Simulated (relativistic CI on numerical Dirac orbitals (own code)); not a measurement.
Calculated at this level of theory: Dirac-Coulomb-Breit CI, KLI orbitals optimised for each configuration, a model potential for QED, unscaled Slater integrals (own radial code, finite nucleus).

The strongest absorption lines from the ground level of an ion, among the configurations computed and to levels below about 47500 eV (vacuum wavelength in Å, gf): 0.3208 (0.87), 0.3209 (0.8), 0.3754 (0.57), 0.4930 (1.2), 0.4947 (2), 0.4947 (2.8), 0.6293 (0.64), 0.8209 (0.68).

Which ion is it?
A. Ts CXI
B. Ts CVII
C. Ts CIX
D. Hs C

C. Ts CIX has 9 electrons and the ground level 2s2 2p5 2P°_3/2; the strongest line goes to 2s2 2p4 3d 2D_5/2. The pattern of lines fixes the number of electrons, and along that sequence the line energies rise steadily with the charge (about as its square where n changes within one kind of shell, about linearly where n is kept but much faster in heavy ions where fine structure, which grows about as Z⁴, sets the gap, and irregularly where shells cross), which fixes Z. Configurations outside the model, such as inner-shell arrays, can give stronger lines. At this charge energies of transitions that change n are usually good to better than 1 %, and those within a shell (Δn = 0) to a few per cent.

LS names give the leading component of a level, which can be under half, so a name can repeat, a term be missing and a line seem to break the LS rules.

Time and hardware: the calculation behind this took 0.71 s of wall time on one thread (processor not recorded).
